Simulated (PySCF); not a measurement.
PySCF input (M06-2X/def2-TZVPD):

```python
from pyscf import gto, scf, dft

mol = gto.M(
    atom='''
    B     0.61577597    0.42487701    0.03058209
    N    -0.49557235   -0.32902578   -0.02413851
    H     1.77140185    0.01022503    0.04350638
    H    -1.38127524    0.16857038   -0.02744730
    ''',
    basis='def2-tzvpd',
    charge=-1,
    spin=1,
    verbose=4,
)

mf = dft.UKS(mol, xc='m062x').density_fit(auxbasis='def2-universal-jkfit')
mf.grids.level = 4
mf.conv_tol = 1e-9
mf.max_cycle = 100
mf.max_memory = 1500
mf.kernel()
if not mf.converged:
    mf = mf.newton()
    mf.kernel(mf.make_rdm1())
for _ in range(2):
    mo, _, stable, _ = mf.stability(return_status=True)
    if stable:
        break
    mf.kernel(mf.make_rdm1(mo, mf.mo_occ))
mf.analyze()
```

Output:

```
PySCF version 2.14.0

[INPUT] verbose = 4
[INPUT] num. atoms = 4
[INPUT] num. electrons = 15
[INPUT] charge = -1
[INPUT] spin (= nelec alpha-beta = 2S) = 1
[INPUT] symmetry False subgroup None
[INPUT] Mole.unit = angstrom
[INPUT] Symbol           X                Y                Z      unit          X                Y                Z       unit  Magmom
[INPUT]  1 B      0.615775970000   0.424877010000   0.030582090000 AA    1.163647937388   0.802901185524   0.057791774417 Bohr   0.0
[INPUT]  2 N     -0.495572350000  -0.329025780000  -0.024138510000 AA   -0.936496016407  -0.621768612121  -0.045615172955 Bohr   0.0
[INPUT]  3 H      1.771401850000   0.010225030000   0.043506380000 AA    3.347464353048   0.019322506315   0.082215142871 Bohr   0.0
[INPUT]  4 H     -1.381275240000   0.168570380000  -0.027447300000 AA   -2.610231906243   0.318551850914  -0.051867879859 Bohr   0.0

nuclear repulsion = 22.677795942749
number of shells = 36
number of NR pGTOs = 126
number of NR cGTOs = 92
basis = def2-tzvpd
ecp = {}

******** <class 'pyscf.df.df_jk.DFUKS'> ********
method = DFUKS
initial guess = minao
damping factor = 0
level_shift factor = 0
DIIS = <class 'pyscf.scf.diis.CDIIS'>
diis_start_cycle = 1
diis_space = 8
diis_damp = 0
SCF conv_tol = 1e-09
SCF conv_tol_grad = None
SCF max_cycles = 100
direct_scf = False
number electrons alpha = 8  beta = 7
XC library pyscf.dft.libxc version 7.1.2
    S. Lehtola, C. Steigemann, M. J. T. Oliveira, and M. A. L. Marques,  SoftwareX 7, 1–5 (2018)
XC functionals = m062x
    Y. Zhao and D. G. Truhlar,  Theor. Chem. Acc. 120, 215 (2008)
    Y. Zhao and D. G. Truhlar,  Theor. Chem. Acc. 120, 215 (2008)
radial grids:
    Treutler-Ahlrichs [JCP 102, 346 (1995); DOI:10.1063/1.469408] (M4) radial grids

becke partition: Becke, JCP 88, 2547 (1988); DOI:10.1063/1.454033
pruning grids: <function nwchem_prune>
grids dens level: 4
symmetrized grids: False
atomic radii adjust function: <function treutler_atomic_radii_adjust>
small_rho_cutoff = 0
Set gradient conv threshold to 3.16228e-05
tot grids = 87400
******** <class 'pyscf.df.df.DF'> ********
auxbasis = def2-universal-jkfit
init E= -80.7169937240486
  alpha nocc = 8  HOMO = -0.100521606961353  LUMO = -0.00989342939904603
  beta  nocc = 7  HOMO = -0.338419051542596  LUMO = -0.100521606961346

WARN: HOMO -0.100521606961353 >= LUMO -0.100521606961346

[...]
  beta  nocc = 7  HOMO = -0.0993320724243407  LUMO = 0.12637116109766
  HOMO = 0.0344405522119  LUMO = 0.126371161098  gap/eV = 2.50156
Extra cycle  E= -80.7583212514941  delta_E= 3.2e-12  |g|= 5.79e-06  |ddm|= 3.4e-05
converged SCF energy = -80.7583212514941  <S^2> = 0.75718409  2S+1 = 2.0071712
uhf_internal: lowest eigs of H = [0.12997434 0.16275788 0.19265273]
<class 'pyscf.df.df_jk.DFUKS'> wavefunction is stable in the internal stability analysis
**** SCF Summaries ****
Total Energy =                         -80.758321251494053
Nuclear Repulsion Energy =              22.677795942749015
One-electron Energy =                 -156.761073250648252
Two-electron Energy =                   53.324956056405185
Two-electron Coulomb Energy =           65.129253189536627
DFT Exchange-Correlation Energy =      -11.804297133131444
HOMO-LUMO gap [eV] =                     2.501559285445148
**** MO energy ****
                             alpha | beta                alpha | beta
MO #1   energy= -14.4749772181667  | -14.4742380678227  occ= 1 | 1
MO #2   energy= -6.80623178609935  | -6.80329693630055  occ= 1 | 1
MO #3   energy= -0.672350335860587 | -0.666291491350075 occ= 1 | 1
MO #4   energy= -0.3331476451905   | -0.321179525065391 occ= 1 | 1
MO #5   energy= -0.219222546953089 | -0.203949540386896 occ= 1 | 1
MO #6   energy= -0.151474597830738 | -0.121588596469916 occ= 1 | 1
MO #7   energy= -0.103419957137868 | -0.0993320724243407 occ= 1 | 1
MO #8   energy= 0.0344405522118603 | 0.12637116109766   occ= 1 | 0
MO #9   energy= 0.174551459746731  | 0.185147051934868  occ= 0 | 0
MO #10  energy= 0.225131950548027  | 0.203844123612289  occ= 0 | 0
MO #11  energy= 0.240450500712141  | 0.208395386437633  occ= 0 | 0
MO #12  energy= 0.272128989522548  | 0.241683545159346  occ= 0 | 0
MO #13  energy= 0.283631625509263  | 0.248985495849632  occ= 0 | 0
MO #14  energy= 0.300816931498181  | 0.257148358929931  occ= 0 | 0
MO #15  energy= 0.302746120815597  | 0.289049930907489  occ= 0 | 0
MO #16  energy= 0.326116074923739  | 0.293974190250269  occ= 0 | 0
MO #17  energy= 0.330542618101025  | 0.304562803737258  occ= 0 | 0
MO #18  energy= 0.370627500610485  | 0.338415859849858  occ= 0 | 0
MO #19  energy= 0.37453683609078   | 0.354082219063673  occ= 0 | 0
MO #20  energy= 0.378711910158503  | 0.356135575445811  occ= 0 | 0
MO #21  energy= 0.398420592561155  | 0.384458267352546  occ= 0 | 0
MO #22  energy= 0.427604542110435  | 0.403931191799847  occ= 0 | 0
MO #23  energy= 0.449604197865868  | 0.431217705112164  occ= 0 | 0
MO #24  energy= 0.479099007557259  | 0.463584470259443  occ= 0 | 0
MO #25  energy= 0.518624627996047  | 0.501197643619886  occ= 0 | 0
MO #26  energy= 0.526677536332491  | 0.503734559372623  occ= 0 | 0
MO #27  energy= 0.539151576047849  | 0.520561017693685  occ= 0 | 0
MO #28  energy= 0.589264260678848  | 0.571929640933835  occ= 0 | 0
MO #29  energy= 0.596642199105248  | 0.58739859837027   occ= 0 | 0
MO #30  energy= 0.612167170557372  | 0.596318253005755  occ= 0 | 0
MO #31  energy= 0.639383854462272  | 0.627271814899647  occ= 0 | 0
MO #32  energy= 0.690238846651338  | 0.685170049261039  occ= 0 | 0
MO #33  energy= 0.712524798196656  | 0.709244166681092  occ= 0 | 0
MO #34  energy= 0.755106455732939  | 0.739010322478082  occ= 0 | 0
MO #35  energy= 0.800642496422083  | 0.789842949083381  occ= 0 | 0
MO #36  energy= 0.810488428515789  | 0.803827432097687  occ= 0 | 0
MO #37  energy= 0.829822176641515  | 0.812895003662709  occ= 0 | 0
MO #38  energy= 0.843628640801476  | 0.839456207751105  occ= 0 | 0
MO #39  energy= 0.899008370231654  | 0.877047071071711  occ= 0 | 0
MO #40  energy= 0.921491392609594  | 0.910843962823941  occ= 0 | 0
MO #41  energy= 0.924878503896822  | 0.914149946088262  occ= 0 | 0
MO #42  energy= 0.961537978870021  | 0.958486172528797  occ= 0 | 0
MO #43  energy= 1.09067472193012   | 1.07027155695429   occ= 0 | 0
MO #44  energy= 1.10109561274664   | 1.09198753975605   occ= 0 | 0
MO #45  energy= 1.15925447088515   | 1.1572978330068    occ= 0 | 0
MO #46  energy= 1.25642738039984   | 1.26959163819875   occ= 0 | 0
MO #47  energy= 1.33545515846977   | 1.34825076739329   occ= 0 | 0
MO #48  energy= 1.43802991315974   | 1.4462475764346    occ= 0 | 0
MO #49  energy= 1.54675711784573   | 1.53759521466385   occ= 0 | 0
MO #50  energy= 1.54824707166809   | 1.54393223793405   occ= 0 | 0
MO #51  energy= 1.63135620276347   | 1.62909575274071   occ= 0 | 0
MO #52  energy= 1.6543846339638    | 1.65736215182281   occ= 0 | 0
MO #53  energy= 1.65724694507231   | 1.65828779938333   occ= 0 | 0
MO #54  energy= 1.84351529395699   | 1.85099057377675   occ= 0 | 0
MO #55  energy= 1.95480607723044   | 1.96147663665753   occ= 0 | 0
MO #56  energy= 1.96975913198189   | 1.97589283075616   occ= 0 | 0
MO #57  energy= 1.98234755653308   | 1.98647996826498   occ= 0 | 0
MO #58  energy= 2.07238882945442   | 2.09385594395573   occ= 0 | 0
MO #59  energy= 2.14528669465338   | 2.183623348115     occ= 0 | 0
MO #60  energy= 2.1648554085417    | 2.18626102070106   occ= 0 | 0
MO #61  energy= 2.18830743805345   | 2.19961724252979   occ= 0 | 0
MO #62  energy= 2.24366422132833   | 2.26812802720191   occ= 0 | 0
MO #63  energy= 2.26818633899174   | 2.29205411366358   occ= 0 | 0
MO #64  energy= 2.29434673560005   | 2.31363713076214   occ= 0 | 0
MO #65  energy= 2.34155364853054   | 2.34336698082141   occ= 0 | 0
MO #66  energy= 2.46015222628298   | 2.46638933442539   occ= 0 | 0
MO #67  energy= 2.48532453940057   | 2.49052494070696   occ= 0 | 0
MO #68  energy= 2.53559445593798   | 2.53719762203174   occ= 0 | 0
MO #69  energy= 2.62395187821762   | 2.63480508397738   occ= 0 | 0
MO #70  energy= 2.67744160022201   | 2.68768415824043   occ= 0 | 0
MO #71  energy= 2.81804561939742   | 2.82130135562924   occ= 0 | 0
MO #72  energy= 2.93284000995848   | 2.95693268933015   occ= 0 | 0
MO #73  energy= 2.97358005266642   | 2.97740396650132   occ= 0 | 0
MO #74  energy= 3.04061962643523   | 3.04133609221231   occ= 0 | 0
MO #75  energy= 3.20592310427347   | 3.2123360537314    occ= 0 | 0
MO #76  energy= 3.38522186916719   | 3.39343928795683   occ= 0 | 0
MO #77  energy= 3.46316585332138   | 3.47980179625298   occ= 0 | 0
MO #78  energy= 3.66815788581812   | 3.66959375422187   occ= 0 | 0
MO #79  energy= 4.36154883789256   | 4.35862978263286   occ= 0 | 0
MO #80  energy= 4.51212292114499   | 4.5099094195725    occ= 0 | 0
MO #81  energy= 4.61955220831816   | 4.61471131411045   occ= 0 | 0
MO #82  energy= 4.81306563736341   | 4.8145097840243    occ= 0 | 0
MO #83  energy= 4.96756390718675   | 4.9651320346091    occ= 0 | 0
MO #84  energy= 4.98294272365034   | 4.97990722157473   occ= 0 | 0
MO #85  energy= 5.02518016140643   | 5.02910761121241   occ= 0 | 0
MO #86  energy= 5.06763308543074   | 5.06866777139897   occ= 0 | 0
MO #87  energy= 5.19742251708841   | 5.19529796573133   occ= 0 | 0
MO #88  energy= 5.27429588110928   | 5.27716914266546   occ= 0 | 0
MO #89  energy= 5.44366620174517   | 5.44849859638806   occ= 0 | 0
MO #90  energy= 5.85409839857226   | 5.85598980514707   occ= 0 | 0
MO #91  energy= 14.6674078463119   | 14.6759276267796   occ= 0 | 0
MO #92  energy= 32.3227534275553   | 32.3219268285789   occ= 0 | 0

To work with the spin densities directly, `use mulliken_meta_spin()` only printing them here.

 ** Mulliken spin pop alpha/beta on meta-lowdin orthogonal AOs **
 ** Mulliken Spin Density (per AO)  **
spin_pop of  0 B 1s        0.00004
spin_pop of  0 B 2s        0.19685
spin_pop of  0 B 3s        0.03839
spin_pop of  0 B 4s        0.00770
spin_pop of  0 B 5s        0.01478
spin_pop of  0 B 6s        0.01285
spin_pop of  0 B 2px       0.00467
[...]
```
